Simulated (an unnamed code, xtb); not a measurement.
Final energies of [GeH3(OH)2]−, multiplicity 1 in kcal/mol relative to the start "trigonal bipyramidal, trans O/O", each level at its own relaxed geometry (xtb for GFN2-xTB, else the unnamed code in def2-TZVPD; correlated levels with the program's default frozen cores; the unnamed code runs restricted). Saddle points were followed down their imaginary modes. A star marks a level that ends at another structure (bonds, symmetry or shape) than MP2. An optimiser finds the nearest stationary point, so a lower structure may exist.

MP2 started from a stationary point reached with PBE0-D3(BJ)/def2-TZVPD, and so inherits that basin.

The structure taken as zero, at frozen-core MP2/def2-TZVPD:

```xyz
8

Ge     0.0220     0.0187     0.0031
O      0.0229    -0.0245     1.9703
H     -0.8898     0.0566     2.2780
O      0.0958     0.2127    -1.9535
H      0.7309    -0.4280    -2.3003
H      1.5661     0.0544     0.1051
H     -0.8820     1.2751    -0.0089
H     -0.6662    -1.3706    -0.0937
```
Charge -1, spin multiplicity 1.

```csv
start,ends at MP2 as,GFN2-xTB,PBE0-D3(BJ),MP2
"trigonal bipyramidal, trans O/O","same bonds, trigonal bipyramidal, trans O/O (C2)",0.0,0.0,0.0
"square pyramidal, H at the apex, trans H/O, H/O","same bonds, trigonal bipyramidal, trans H/O (C1); against the zero: Ge–O 1.84/2.01 against 1.97 Å; Ge–H 1.56/1.58/1.61 against 1.55 Å; sorted bond angles differing by up to 92°",0.3*,1.8,[?]
pentagonal planar,"same bonds, distorted trigonal bipyramidal, trans H/O (C1); against the zero: Ge–H 1.56/1.65 against 1.55 Å; Ge–O 1.88/1.92 against 1.97 Å; sorted bond angles differing by up to 91°",0.5*,2.7,[?]
```

Question: Estimate the withheld MP2 energies.

Answer: 
- square pyramidal, H at the apex, trans H/O, H/O, MP2: 2.7
- pentagonal planar, MP2: 3.8

* square pyramidal, H at the apex, trans H/O, H/O, GFN2-xTB: same bonds, trigonal bipyramidal, trans H/O (C1); against MP2: Ge–H 1.53/1.55/1.66 against 1.56/1.58/1.61 Å; sorted bond angles differing by up to 10°; H–O–Ge–O torsions 7/72° against 2/124°.
* pentagonal planar, GFN2-xTB: same bonds, trigonal bipyramidal, trans H/H (C2); against MP2: Ge–O 1.86 against 1.88/1.92 Å; Ge–H 1.60/1.61 against 1.56/1.65 Å; sorted bond angles differing by up to 63°; H–O–Ge–O torsions 87/88° against 8/179°.
